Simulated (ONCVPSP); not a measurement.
**Building the ONCV potential for platinum (PBE, scalar-relativistic).**

```json
{"Element": "platinum", "Generator": "ONCVPSP 4.0.1", "Type": "optimised norm-conserving Vanderbilt (ONCV)", "Functional": "PBE", "Relativity": "scalar-relativistic", "Frozen core": "[Kr] 4d10 4f14", "Valence charge": "18", "Reference configuration": "5s2 5p6 5d8 (charge +2)", "Partial waves": "5s: rc 1.05 bohr, ncon 4, nbas 7, qcut 8.1 1/bohr, 2 projectors, debl 0.9 Ha; 5p: rc 1.40 bohr, ncon 4, nbas 7, qcut 8.4 1/bohr, 2 projectors, debl 0.9 Ha; 5d: rc 1.60 bohr, ncon 4, nbas 8, qcut 5.1 1/bohr, 1 projector", "Local potential": "polynomial inside 0.95 bohr (lpopt 4, dvloc0 1 Ha)", "Core correction": "Teter function fitted to the true core (icmod 2), fcfact 0.6"}
```

All-electron outer shells of the reference configuration (PBE, scalar-relativistic, ld1.x):

| shell | level (eV) | outermost node (bohr) | outermost maximum (bohr) |
| --- | --- | --- | --- |
| 4f | -91.10 | – | 0.38 |
| 5p | -76.84 | 0.53 | 0.98 |
| 5d | -25.88 | 0.57 | 1.24 |

**Question.** Does the generator finish with these settings?

**Answer.** No. ONCVPSP 4.0.1 stopped with "ERROR pspot: first pseudo wave function has node, program will stop": the optimised pseudo-wave of the first projector has a node, so the radial equation cannot be inverted for a potential. It happened in the s channel.

The ONCVPSP run behind this lasted 0.29 s of wall time on one thread (processor not recorded).
